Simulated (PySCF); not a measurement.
**Finite-field polarisability of N (nitrogen, neutral)**

[He] 2s2 2p3, high-spin 4S determinant. All numbers are calculated (PySCF 2.14, the spin-free X2C one-electron Hamiltonian (Gaussian nucleus), in aug-cc-pVQZ-DK). Frozen: 1s2. Energy changes in a uniform field (μhartree):

| axis | F (au) | HF | MP2 | CCSD | CCSD(T) |
| --- | --- | --- | --- | --- | --- |
| x | 0.0053 | -100.664 | -100.951 | -101.635 | -102.371 |
| x | 0.0106 | -402.858 | -404.078 | -406.818 | -409.777 |

Problem. Derive α along x at CCSD(T) from the two fields.

Solution. With ΔE = −αF²/2 − γF⁴/24, α = −(16 ΔE(F) − ΔE(2F))/(6F²) = 7.287 bohr³.

Problem. And the mean polarisability at each level?

Solution. HF 7.166, MP2 7.186, CCSD 7.235, CCSD(T) 7.287 bohr³. Reference: 7.4 ± 0.2 bohr³ (recommended; Schwerdtfeger and Nagle, table of static dipole polarizabilities (2023 update)).
